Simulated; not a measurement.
C₂H₆BN, SMILES `C=NBC`. Total charge 0; spin multiplicity 1.

| atom | x (Å) | y (Å) | z (Å) |
| --- | --- | --- | --- |
| C1 | 1.069 | 1.796 | -0.107 |
| N2 | 0.618 | 0.684 | 0.203 |
| B3 | 0.125 | -0.536 | 0.543 |
| C4 | -1.031 | -1.229 | -0.270 |
| H5 | 0.646 | 2.721 | 0.300 |
| H6 | 1.910 | 1.902 | -0.800 |
| H7 | 0.623 | -1.058 | 1.503 |
| H8 | -0.693 | -2.201 | -0.644 |
| H9 | -1.388 | -0.640 | -1.117 |
| H10 | -1.879 | -1.438 | 0.390 |

Question: List the harmonic frequencies (cm⁻¹, unscaled) at PBE0-D4/def2-TZVP. (An estimate is asked.)

Answer: Computed: 116, 177, 190, 487, 491, 770, 792, 937, 988, 1010, 1062, 1189, 1257, 1322, 1458, 1459, 1536, 1954, 2576, 3031, 3040, 3101, 3103, 3135.

Question: Is this a minimum?

Answer: Yes, all 24 modes are real.

Question: Give the ideal-gas thermochemistry at 298.15 K and 1 bar (rigid rotor, harmonic oscillator; point group Cs, symmetry number 1).

Answer: Zero-point energy 210.4 kJ/mol; H(298) − E = 227.5 kJ/mol; entropy 301.3 J/(mol·K), of which translation 158.8, rotation 100.3, vibration 42.2; G(298) − E = 137.7 kJ/mol.

Question: Rotational constants (cm⁻¹)?

Answer: 1.065, 0.1382, 0.1285.

Wall times of runs on this molecule (10 atoms): PBE0-D4/def2-TZVP relaxation, 17 s; PBE0-D4/def2-TZVP vibrational analysis, 61 s. They ran on 2 threads of Intel Xeon 6975P-C. The hosts were shared, so the times are rough. The program was a development build.
